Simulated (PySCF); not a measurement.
Structure from NMR data

The spectra below were simulated for a compound C5H9FO2Si2.

1H NMR (300 MHz, computed): δ 5.22 (m, 1H), 5.19 (m, 1H), 4.17 (d, 3H), 3.90 (s, 3H), 3.47 (q, 1H).

13C{1H} NMR (computed): δ 178.2 (C), 111.4 (C), 88.9 (C), 54.5 (CH3), 26.2 (CH).

Non-relativistic, one conformer, gas phase, fast rotation and ring inversion assumed for equivalent nuclei. GFN2-xTB structure; shieldings: GIAO PBE0/pcSseg-1; PySCF 2.14.

Chemical shifts δ = σref − σ; 1H (31.72 ppm), 13C (186.93 ppm) against TMS, all at this level.

Problem. Propose a structure and justify it.

Solution. 
1. The formula gives 3 degrees of unsaturation (no ring in the answer).
2. 5 carbon signals for 5 carbons: no two carbons are equivalent.
3. Carbon types of the structure: 3 × C, 1 × CH, 1 × CH3, leaving 5 H on heteroatoms.
4. δC 178.2: ester carbonyl carbon; lone-pair donation from the attached heteroatom keeps it upfield of a ketone carbonyl.
5. δC 111.4, 88.9: alkyne carbon.
6. δC 54.5: methyl carbon bonded to O; the inductive effect lowers its shielding.
7. δC 26.2: sp3 CH bonded to Si, α to a carbonyl; α to the electron-withdrawing carbonyl group.
8. δH 5.22, 5.19: hydrogen on a silicon bonded to C, F.
9. δH 4.17: hydrogen on a silicon bonded to C.
10. δH 3.90: hydrogen on a methyl carbon bonded to O; its carbon carries O, an electronegative neighbour.

Structure: SMILES C([C@@H](C(OC)=O)[SiH3])#C[SiH2]F.

This is the structure that produced the data.

Splittings by 19F in the carbon and heteronuclear signals aren't shown, as no couplings were computed. Shifts are as computed. Against solution values, carbons near 30 ppm lie about +3 ppm off and those near 130 ppm about +5 ppm. Of 1211 compounds with measured shifts, 218 miss one by over three times the rms of a fit or turn the order of signals round; such compounds aren't used in these exercises. Multiplicities follow the n + 1 count of equivalent neighbours, as no J values were calculated; m marks all less simple cases, F and P coupling included.

Timing: the PBE0/pcSseg-1 NMR shielding run behind this (19 atoms in its input) needed 88 s on one thread of Arm Neoverse N1, with a peak memory of 1 GiB. The host was shared with other jobs.
